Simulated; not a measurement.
Species: the bromine ion Br13+. Configuration: [Ar] 3d4.

Calculated with a radial shooting solver on a logarithmic mesh with Libxc functionals: Dirac Kohn-Sham, B86b exchange with PBE correlation, spin-unpolarised, spherical densities, finite nucleus; open shells are shared between the two j in proportion to 2j + 1; Fermi nuclear charge, rms radius 4.1629 fm.

Energy parts (hartree):
total: -2529.99702
kinetic: 2597.04984
electron-nucleus: -5796.79348
Hartree: 749.72372
exchange-correlation: -79.97711

Orbitals (lengths in bohr, moments of r in powers of bohr; r(max) is where P^2 peaks; r(90%) holds 90 % of the orbital's charge):
| orbital | occ. | eigenvalue (hartree) | r(90%) | r(max) | <r^2> | small-component weight |
|---|---|---|---|---|---|---|
| 1s1/2 | 2 | -503.6860 | 0.0765 | 0.02791 | 0.002461 | 1.61e-02 |
| 2s1/2 | 2 | -78.08800 | 0.292 | 0.1592 | 0.04203 | 3.20e-03 |
| 2p1/2 | 2 | -71.78350 | 0.265 | 0.1252 | 0.03230 | 3.19e-03 |
| 2p3/2 | 4 | -70.03264 | 0.271 | 0.1284 | 0.03372 | 3.11e-03 |
| 3s1/2 | 2 | -21.34462 | 0.755 | 0.4671 | 0.3017 | 9.00e-04 |
| 3p1/2 | 2 | -19.14268 | 0.761 | 0.4538 | 0.2985 | 8.61e-04 |
| 3p3/2 | 4 | -18.83471 | 0.772 | 0.4610 | 0.3073 | 8.43e-04 |
| 3d3/2 | 1.6 | -15.14578 | 0.759 | 0.3900 | 0.2759 | 7.56e-04 |
| 3d5/2 | 2.4 | -15.08825 | 0.762 | 0.3919 | 0.2783 | 7.51e-04 |
| 4s1/2 | 0 | -9.21442 | 1.56 | 1.064 | 1.356 | 3.31e-04 |
| 4p1/2 | 0 | -8.42899 | 1.61 | 1.092 | 1.442 | 3.12e-04 |
| 4p3/2 | 0 | -8.34502 | 1.63 | 1.104 | 1.470 | 3.09e-04 |
| 4d3/2 | 0 | -7.09393 | 1.73 | 1.142 | 1.611 | 2.71e-04 |
| 4d5/2 | 0 | -7.07828 | 1.73 | 1.145 | 1.619 | 2.70e-04 |
| 4f5/2 | 0 | -5.91031 | 1.75 | 1.045 | 1.586 | 2.00e-04 |
| 4f7/2 | 0 | -5.90778 | 1.75 | 1.046 | 1.589 | 2.00e-04 |

The highest occupied level is 3d5/2 at -410.57 eV. The density falls to 0.001 e/bohr^3 at r = 1.49 bohr. For comparison, the ionisation energy in NIST's Atomic Spectra Database is 436 eV (theoretical). In exact Kohn-Sham theory the highest level is minus the ionisation energy, but local and semilocal functionals leave it too shallow, through self-interaction and a potential that decays too fast; potentials with the right tail come closer.

Beside tabulated values, note that spin-unpolarised runs miss the spin-polarisation part of the exchange energy of open shells.

Cost: the run behind this took 0.12 s on one thread (processor not recorded).
